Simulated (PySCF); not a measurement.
## How methods differ on the ionisation energy of Am⁸⁰⁺

Am⁸⁰⁺ [Ne] 3s2 3p3 (4S) → Am⁸¹⁺ [Ne] 3s2 3p2 (3P), as a difference of total energies. Calculation: PySCF 2.14, in an uncontracted even-tempered set (16 s from 30 bohr⁻², ratio 2.5; 13 p from 38 bohr⁻², ratio 2.5; 4 d from 140 bohr⁻², ratio 2.7; 4 f from 220 bohr⁻², ratio 2.7); scalar relativity by spin-free X2C-1e. Correlated levels: outer shells: 1s2 frozen; virtual orbitals above 40 to 60 times the deepest correlated orbital energy dropped. The calculations carry no spin-orbit coupling.

| method | ionisation energy (eV) |
| --- | --- |
| UHF | 11388.8 |
| LDA | 11386.9 |
| PBE | 11388.9 |
| PBE0 | 11389.3 |
| r2SCAN | 11391.3 |
| r2SCAN0 | 11391.1 |
| M06-2X | 11390.2 |
| MP2 (outer shells) | 11389.8 |
| SCS-MP2 (outer shells) | 11389.4 |

Spin-orbit coupling is strong in these open shells (close to jj coupling). The scalar numbers leave it out and a first-order estimate fails, so it can dominate the gap to the real levels.

The ground level that NIST lists for one species does not belong to the high-spin term computed here, so part of any gap is the choice of state.

Breit and QED terms and the two-electron picture change are absent.

For comparison: 11000 ± 150 eV (theoretical estimate listed by NIST; NIST Atomic Spectra Database, ionization energies).
